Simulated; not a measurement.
Basis sets compared for RuCp(CO)2(eta1-allyl) (C₁₀H₁₀O₂Ru). Total charge 0; singlet. Geometry PBE-D4/def2-SVP. The program on 2 threads of AMD EPYC 7R13 on a shared host and a share (18 GiB) of an NVIDIA H100 80GB HBM3; times are rough, and most runs start from earlier orbitals.

```xyz
23

Ru   -0.1939    0.6014    0.1305
C    -0.5017    1.9213    1.9771
C     0.8206    2.1396    1.4880
C     1.5469    0.8924    1.5886
C     0.6630   -0.0803    2.1536
C    -0.6068    0.5376    2.3848
H    -1.2978    2.6729    2.0420
H     1.2217    3.0886    1.1120
H     2.5965    0.7311    1.3157
H     0.9085   -1.1314    2.3488
H    -1.4883    0.0587    2.8273
C     0.5681    1.0691   -1.4938
O     1.0767    1.3968   -2.4900
C    -1.8986    0.7041   -0.5897
O    -2.9872    0.8127   -0.9969
C    -0.0611   -1.4812   -0.4563
C    -0.5280   -1.8056   -1.8242
C     0.2601   -2.1162   -2.8752
H    -0.6777   -1.9966    0.3084
H     1.0043   -1.7580   -0.3205
H    -1.6224   -1.7695   -1.9847
H     1.3585   -2.1576   -2.7763
H    -0.1616   -2.3300   -3.8694
```

In the def2 sets Ru takes a core potential; there is no spin–orbit coupling. Single mean-field runs in def2-TZVP are fitted with def2-universal-jkfit. The restricted singlet is unstable towards broken spin symmetry in Hartree–Fock (as tested in another run); at PBE-D4/def2-SVP, PBE0-D4/def2-SVP, PBE0-D4/def2-TZVP this wasn't settled.

Binding counts from free atoms (Ru quintet, C triplet, H doublet, O triplet) in the same basis, without a counterpoise term.

| level | functions | energy (Eh) | HOMO (eV) | LUMO (eV) | binding per atom (eV) | wall time |
| --- | --- | --- | --- | --- | --- | --- |
| PBE-D4/def2-SVP | 249 | -631.5138 | -5.20 | -1.73 | 5.20 | 2.1 s |
| PBE0-D4/def2-SVP | 249 | -631.4757 | -6.17 | -0.78 | 5.02 | 2.2 s |

Task: Estimate the rows for PBE-D4/def2-TZVP (with forces), PBE0-D4/def2-TZVP (with forces).

Result: 
```
                          level  functions  energy (Eh)  HOMO (eV)  LUMO (eV)  binding per atom (eV)  wall time
 PBE-D4/def2-TZVP (with forces)        472    -632.1326      -5.29      -1.85                   5.13      2.8 s
PBE0-D4/def2-TZVP (with forces)        472    -632.0904      -6.21      -0.86                   4.96      3.4 s
```
